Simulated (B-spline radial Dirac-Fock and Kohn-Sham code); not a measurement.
Cross section and asymmetry of the 6d5/2 subshell of Pa

System: the free protactinium atom, [Rn] 5f2 6d1 7s2. The computed 6d5/2 threshold is 4.39 eV; without correlation, outer thresholds are uncertain by 1 to 2 eV. With an open shell the threshold is an average over the terms of the final ion.

Calculated with a radial finite-basis atomic code, using Dirac-Hartree-Slater photoionisation with all multipoles and Dirac-Fock thresholds. Interchannel coupling and autoionising resonances are not included, so magnitudes near threshold are approximate.

| kinetic energy (eV) | σ (Mb) | β |
| --- | --- | --- |
| 1.5 | 5.98 | -0.09 |
| 1.9 | 6.20 | -0.11 |
| 2.3 | 6.40 | -0.10 |
| 2.9 | 6.57 | -0.07 |
| 3.7 | 6.65 | -0.02 |
| 4.6 | 6.60 | 0.05 |
| 5.7 | 6.35 | 0.14 |
| 7.2 | 5.84 | 0.25 |
| 9.0 | 5.03 | 0.36 |
| 11.2 | 3.99 | 0.48 |
| 14.0 | 2.88 | 0.61 |
| 17.5 | 1.89 | 0.74 |
| 21.9 | 1.16 | 0.88 |
| 27.4 | 0.671 | 1.03 |
| 34.2 | 0.378 | 1.21 |
| 42.8 | 0.209 | 1.41 |
| 53.5 | 0.113 | 1.62 |
| 66.9 | 0.0594 | 1.82 |
| 83.7 | 0.0292 | 1.97 |
| 104.7 | 0.0127 | 1.97 |
| 130.9 | 0.00526 | 1.58 |
| 163.6 | 0.00258 | 0.66 |
| 204.6 | 0.00177 | -0.21 |
| 255.8 | 0.00157 | -0.46 |
| 319.9 | 0.00149 | -0.19 |
| 400.0 | 0.00136 | 0.18 |

The cross section shows no minimum in this range. Its largest value, 6.65 Mb, lies 4 eV above threshold. β ranges from -0.46 (at 255.8 eV) to 1.97.
